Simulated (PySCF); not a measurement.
Gas-phase reaction: 3 C2HF3 + HF ⇌ 4 CHF + C2F6

Method: PySCF energies plus ideal-gas RRHO corrections (1 bar). † marks an energy on the PBE0/def2-TZVP geometry and frequencies. CCSD(T) freezes the core. All species are closed-shell singlets. B3LYP is the form with VWN-RPA correlation. CHF: computed as isolated molecules; such fragments, hydroxides, amides, oligomers or adducts are transient or little studied in the gas. CCSD(T) isn't extrapolated to the basis-set limit. The harmonic model lacks anharmonicity and excited electronic states, which grow with temperature; levels with a mode under 35 cm⁻¹ are left out. Internal rotation in C2F6 is treated as a harmonic vibration of one conformer, which makes the entropy rough.

ΔH° and ΔS° at 298 K: B3LYP/def2-TZVP† 1027 kJ, 176 J/K; CCSD(T)/def2-SVP† 961 kJ, 176 J/K; HF/def2-TZVP† 838 kJ, 176 J/K.

Problem. With the heat capacities included, give log10 K (1 bar) at 600, 800, 1400, 1800, 2500 K from B3LYP/def2-TZVP†, CCSD(T)/def2-SVP†, HF/def2-TZVP†.

Solution. 
```json
[
 {"T (K)": "600", "B3LYP/def2-TZVP†": "-80.2", "CCSD(T)/def2-SVP†": "-74.4", "HF/def2-TZVP†": "-63.8"},
 {"T (K)": "800", "B3LYP/def2-TZVP†": "-57.9", "CCSD(T)/def2-SVP†": "-53.5", "HF/def2-TZVP†": "-45.6"},
 {"T (K)": "1400", "B3LYP/def2-TZVP†": "-29.3", "CCSD(T)/def2-SVP†": "-26.8", "HF/def2-TZVP†": "-22.2"},
 {"T (K)": "1800", "B3LYP/def2-TZVP†": "-20.8", "CCSD(T)/def2-SVP†": "-18.9", "HF/def2-TZVP†": "-15.4"},
 {"T (K)": "2500", "B3LYP/def2-TZVP†": "-12.6", "CCSD(T)/def2-SVP†": "-11.2", "HF/def2-TZVP†": "-8.7"}
]
```
